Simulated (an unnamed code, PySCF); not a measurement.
CH$_{3}$AlBrF (SMILES [CH3][Al]([F])[Br]), singlet, geometry from GFN2-xTB (such geometries of metal compounds can be far from the true shape). Base run: CASSCF(6,5)/6-31G run with PySCF.

Input for PySCF:
```python
from pyscf import gto, scf, mcscf
import numpy

mol = gto.Mole()
mol.atom = '''
    Al    0.34736365    0.47385183   -0.73721874
    F     1.98756591    0.49596814   -0.91870092
    Br   -0.40355790   -0.68029317    1.04978400
    C    -0.83961951    1.40214747   -2.01233607
    H    -1.44988680    2.16601824   -1.52464682
    H    -1.53802853    0.71642968   -2.49790942
    H    -0.25366174    1.89114137   -2.79371542
'''
mol.basis = '6-31g'
mol.verbose = 4
mol.build()

mf = scf.RHF(mol)
mf.kernel()
mc = mcscf.CASSCF(mf, 5, 6)
mc.fix_spin_(ss=0.0)
mc.kernel()
occ = numpy.linalg.eigvalsh(mc.fcisolver.make_rdm1(mc.ci, mc.ncas, mc.nelecas))[::-1]
ss = mc.fcisolver.spin_square(mc.ci, mc.ncas, mc.nelecas)[0]
print('natural occupations', occ.round(4), ' <S^2>', round(ss, 4))
```

Programs used: unnamed code, PySCF; a row that names a program was run with it.

The base run was repeated with changes; each row names its change, and settings that it needs were set with it.

| change | ΔE vs base (kcal/mol) | natural occupations | <S^2> of the state | outcome |
|---|---|---|---|---|
| base | 0.000 | 2.00 1.99 1.98 0.02 0.01 | 0.00 | converged |
| code = unnamed | -13.51 | - | - | converged |
| state_average = 2 states | 5.31 | - | - | converged |
| active space = 4 electrons, 4 orbitals | 0.553 | 1.99 1.98 0.02 0.01 | 0.00 | converged |
| active space = 6 electrons, 8 orbitals | (withheld) | (withheld) | 0.00 | converged |
| solver = newton | -2.81 | 2.00 1.99 1.98 0.03 0.01 | 0.00 | converged |
| orbitals = fixed (CASCI); correction = SC-NEVPT2 | -269.2 | 2.00 2.00 2.00 0.00 0.00 | 0.00 | converged |
| correction = SC-NEVPT2 | (withheld) | 2.00 1.99 1.98 0.02 0.01 | 0.00 | converged |
| active space = 10 electrons, 8 orbitals | - | - | - | not converged |
| conv_tol = 1e-5 | 0.000 | 2.00 1.99 1.98 0.02 0.01 | 0.00 | converged |
| active space = 10 electrons, 9 orbitals | (withheld) | (withheld) | 0.00 | converged |

Task: Fill in the missing entries.

Result: 
- active space = 6 electrons, 8 orbitals, ΔE vs base (kcal/mol): -7.80
- active space = 6 electrons, 8 orbitals, natural occupations: 1.99 1.99 1.98 0.02 0.01 0.01 0.00 0.00
- correction = SC-NEVPT2, ΔE vs base (kcal/mol): -267.9
- active space = 10 electrons, 9 orbitals, ΔE vs base (kcal/mol): -14.94
- active space = 10 electrons, 9 orbitals, natural occupations: 2.00 1.99 1.99 1.98 1.98 0.03 0.01 0.01 0.01

Active orbitals are taken around the Fermi level unless the row says otherwise; CASSCF can end in different local minima, and two programs can end on different orbitals. State-averaged rows give the lowest state.
